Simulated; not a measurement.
Ligand exchange: C3H8AlCl + NaOH → C3H9AlO + NaCl

Species: C3H8AlCl `C[CH](C)[AlH][Cl]`, singlet; NaOH `[OH][Na]`, singlet; C3H9AlO `C[CH](C)[AlH][OH]`, singlet; NaCl, singlet. The partners trade Cl for OH: Al–Cl and Na–OH bonds give way to Al–OH and Na–Cl.

Shapes, held fixed at every level: PBE0-D4/def2-TZVP. Flexible molecules stand in one conformer, not always the lowest. Programs: an electronic-structure code. Electronic energies: no zero-point or thermal term.

```csv
level,kind,ΔE (kJ/mol),less CCSD(T)/def2-TZVPP,core time (sum over the molecules)
SPW92/def2-TZVPP,LDA,-117.6,+4.7,13 s
r2SCAN-D4/def2-TZVPP,meta-GGA,-122.7,-0.4,43 s
B3LYP-D4/def2-TZVPP,global hybrid,-122.5,-0.2,45 s
PBE0-D4/def2-TZVPP,global hybrid,-122.1,+0.2,28 s
MP2/def2-TZVPP,perturbation theory,-118.2,+4.1,–
CCSD/def2-SVP,coupled cluster or CI,-123.3,-1.0,–
CCSD(T)/def2-TZVPP,coupled cluster or CI,-122.3,0.0,26 min
```

The highest level, CCSD(T)/def2-TZVPP, gives ΔE = -122.3 kJ/mol; the levels span -123.3 to -117.6. The column of differences is taken from that level and isn't an error. No measured value is set beside it here. Outer-core shells of Na are correlated, in sets that cover them unevenly. Core time is wall time times threads, on shared x86 and Arm servers, and rough.

Cost: 27 timed runs behind this (inputs of 2 to 14 atoms) took 0.15 s to 3.2 min of wall time each (median 1.4 s), on 2 to 4 threads of AMD EPYC 7B13 or AMD EPYC 7R13 (where recorded). Some hosts were shared with other jobs. The program was a development build.
